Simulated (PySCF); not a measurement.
CH₉NO₂Si₂, SMILES O[SiH](O)CN[SiH3]. Atoms are numbered in the order given.

```xyz
15

O     -1.4815    -0.7897     1.2008
Si    -1.6136     0.2328    -0.1046
O     -1.9529     1.8122     0.3062
C      0.1146     0.2819    -0.8878
N      0.9755    -0.7468    -0.2805
Si     2.6955    -0.5113    -0.0874
H     -0.5403    -0.9362     1.3969
H     -2.7024    -0.2965    -0.9690
H     -2.8293     1.9974     0.6637
H      0.5212     1.2772    -0.6360
H      0.0917     0.2369    -1.9944
H      0.6838    -1.6927    -0.5174
H      2.9058     0.7158     0.7321
H      3.4551    -0.3323    -1.3676
H      3.2272    -1.7146     0.6135
```
Charge 0, spin multiplicity 1.

Geometry optimised at B3LYP-D3(BJ)/def2-SVP. The structure was generated by enumeration, and PubChem lists no compound with its InChIKey, so it may never have been made. The values are those of a single conformer.

The numbers are results of PySCF with HF/def2-TZVP, not measurements.

ESP charges are fitted to the potential on shells at 1.4 to 2.0 van der Waals radii. Atomic charges (e):

```csv
atom,Mulliken,meta-Löwdin,ESP fit,IAO
O1,-0.67,-0.82,-0.71,-0.87
Si2,0.89,1.36,0.97,1.51
O3,-0.66,-0.81,-0.81,-0.86
C4,-0.28,-0.34,-0.34,-0.44
N5,-0.65,-0.64,-0.38,-0.74
Si6,0.43,0.79,0.40,0.96
H7,0.36,0.35,0.36,0.37
H8,-0.09,-0.18,-0.18,-0.22
H9,0.35,0.35,0.47,0.37
H10,0.13,0.11,0.18,0.14
H11,0.12,0.09,0.09,0.11
H12,0.24,0.22,0.26,0.25
H13,-0.06,-0.15,-0.09,-0.19
H14,-0.07,-0.17,-0.11,-0.21
H15,-0.06,-0.15,-0.11,-0.18
```

Give the Mayer and Wiberg (Löwdin basis) orders of the bonds. (The exact figures need the calculation; the answer reports its results.)


| bond | Mayer | Wiberg |
|---|---|---|
| O1–Si2 | 1.09 | 1.60 |
| Si2–O3 | 1.08 | 1.60 |
| Si2–C4 | 0.96 | 1.06 |
| C4–N5 | 0.88 | 1.35 |
| N5–Si6 | 1.03 | 1.39 |
| O1–H7 | 0.84 | 0.99 |
| Si2–H8 | 0.97 | 0.92 |
| O3–H9 | 0.87 | 1.02 |
| C4–H10 | 0.96 | 0.86 |
| C4–H11 | 0.97 | 0.89 |
| N5–H12 | 0.91 | 0.90 |
| Si6–H13 | 0.97 | 0.96 |
| Si6–H14 | 0.96 | 0.97 |
| Si6–H15 | 0.97 | 0.96 |
